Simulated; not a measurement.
CH$_{5}$Si, charge +1, triplet, at a GFN2-xTB geometry of the parent state (a state made from the parent by changing its charge; the spin is typed, not shown lowest); the program with HF/aug-cc-pVDZ.

The input:
Input:
```yaml
crystal:
  periodic: [false, false, false]
  atoms:
    - {symbol: C, position_ang: [-1.19476327, -0.17728813, -0.00476788]}
    - {symbol: Si, position_ang: [0.65173023, 0.09563058, 0.00161264]}
    - {symbol: H, position_ang: [-1.69142313, 0.43023253, -0.76799749]}
    - {symbol: H, position_ang: [-1.45326107, -1.22436311, -0.19855561]}
    - {symbol: H, position_ang: [-1.64389183, 0.09463170, 0.95500504]}
    - {symbol: H, position_ang: [1.23079025, 1.43340636, 0.03633281]}
    - {symbol: H, position_ang: [1.60214217, -1.00900686, -0.01875446]}
basis:
  gaussian:
    orbitals: aug-cc-pVDZ
hamiltonian:
  xc: hf
total_charge: 1
magnetization: {spin_polarized: true, initial_magnetization: 2}
```

### Question
Predict the main parts of the log of this run.

### Answer

```
Functional definition: HF
1048 factors; their error is unknown
mean field evaluation 1: about -8952.5050 eV, gradient 3.1e1 eV
mean field evaluation 2: about -8956.4265 eV, gradient 1.6e1 eV
mean field evaluation 4: about -8958.1670 eV, gradient 1.1e0 eV
mean field evaluation 8: about -8958.2162 eV, gradient 7.4e-2 eV
mean field evaluation 16: about -8958.5369 eV, gradient 2.5e-2 eV
mean field evaluation 32: about -8958.0530 eV, gradient 6.6e0 eV
mean field evaluation 64: about -8958.5511 eV, gradient 2.1e0 eV
mean field evaluation 96: about -8958.0345 eV, gradient 2.8e0 eV
mean field evaluation 128: about -8958.5909 eV, gradient 2.2e0 eV
mean field -8959.17756280 eV, -329.2437026842 hartree, gradient 2.7e-5 eV, S^2 2.011831; 4 other end points of the search recorded, 0 dependent functions left out
reference -8959.17756280 eV, -329.2437026842 hartree; 13, 11 occupied and 82, 84 virtual orbitals, 1048 factors
Total energy: -8959.17756280 eV, -329.2437026842 hartree
```
